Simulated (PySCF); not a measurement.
Geometry (Å), X unknown:
| atom | x | y | z |
| --- | --- | --- | --- |
| C1 | -1.01 | 1.76 | -0.47 |
| X2 | 0.10 | 0.11 | 0.33 |
| C3 | 1.93 | -0.28 | -0.70 |
| C4 | -1.09 | -1.64 | 0.66 |
| Cl5 | 0.76 | 0.81 | 2.50 |
| H6 | -1.33 | 1.54 | -1.50 |
| H7 | -1.89 | 1.95 | 0.16 |
| H8 | -0.38 | 2.66 | -0.48 |
| H9 | 2.50 | -1.05 | -0.16 |
| H10 | 1.73 | -0.63 | -1.72 |
| H11 | 2.54 | 0.63 | -0.75 |
| H12 | -1.44 | -2.05 | -0.30 |
| H13 | -1.95 | -1.40 | 1.29 |
| H14 | -0.48 | -2.41 | 1.16 |

Total charge 0, multiplicity 1, PBE0-D3(BJ)/def2-SVP geometry.

GIAO shieldings of the other atoms, PBE, x2c-TZVPall-2c with free s on X and pcSseg-1 elsewhere, two-component X2C with screened spin–orbit coupling, gas phase (PySCF).

| atoms | spin-free (ppm) | with spin–orbit (ppm) |
| --- | --- | --- |
| C1/C3/C4 | 179.9 | 179.9 |
| H6/H7/H8/H9/H10/H11/H12/H13/H14 | 30.74 | 30.59 |

The difference holds spin–orbit coupling.

Question: What is X, and roughly what is its own shielding with spin–orbit coupling?

Answer: X is tin (Sn); σ = 3032 ppm at X2. The compound is SMILES [CH3][Sn]([CH3])([CH3])[Cl], C₃H₉ClSn.

Timing: of two timed runs behind this (inputs of 14 atoms), the shorter took 39 s of wall time and the longer 70 s, on one thread of Intel Xeon Platinum 8488C. The hosts were shared with other jobs.
